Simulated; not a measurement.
Reactions of `O=C=[N][AlH][Cl]`.

Program: an electronic-structure code. Geometries: PBE0-D4/def2-TZVP. ΔE: electronic, gas phase. CCSD(T)/CBS adds triple-zeta CCSD(T) − MP2 to the extrapolated MP2 energy (def2 sets, frozen cores). This one scheme is used for every species. DFT in def2-TZVPP. One conformer a species, not always the lowest.

```tsv
reaction	CCSD(T)/CBS(def2) (kcal/mol)
`O=C=[N][AlH][Cl]` + `[SiH3]N[SiH3]` → `[SiH3][N]([SiH3])[AlH][Cl]` + `N=C=O`	8.7
`O=C=[N][AlH][Cl]` + CH₃NH₂ → `C[NH][AlH][Cl]` + `N=C=O`	11.2
`O=C=[N][AlH][Cl]` + `F[SiH3]` → `F[SiH2][AlH][Cl]` + `N=C=O`	?
`O=C=[N][AlH][Cl]` + `N[SiH3]` → `[SiH3][NH][AlH][Cl]` + `N=C=O`	9.0
`O=C=[N][AlH][Cl]` + NH₃ → `[NH2][AlH][Cl]` + `N=C=O`	11.5
```

(1) Fill in the missing values. (Best estimate.)

Largest T1 diagnostic: 0.018, for `N=C=O`.

## Answers

(1) The calculation gave: `O=C=[N][AlH][Cl]` + `F[SiH3]` → `F[SiH2][AlH][Cl]` + `N=C=O`: +37.6 kcal/mol.

Wall times of runs on species here: PBE0-D4/def2-TZVP relaxation (12 runs), 2.4 to 74 s each. They ran on 2 to 4 threads of various AMD EPYC, Arm Neoverse and Intel Xeon processors (where recorded), plus one NVIDIA H100 GPU for one of the runs. Some shared hosts and GPUs; development build.
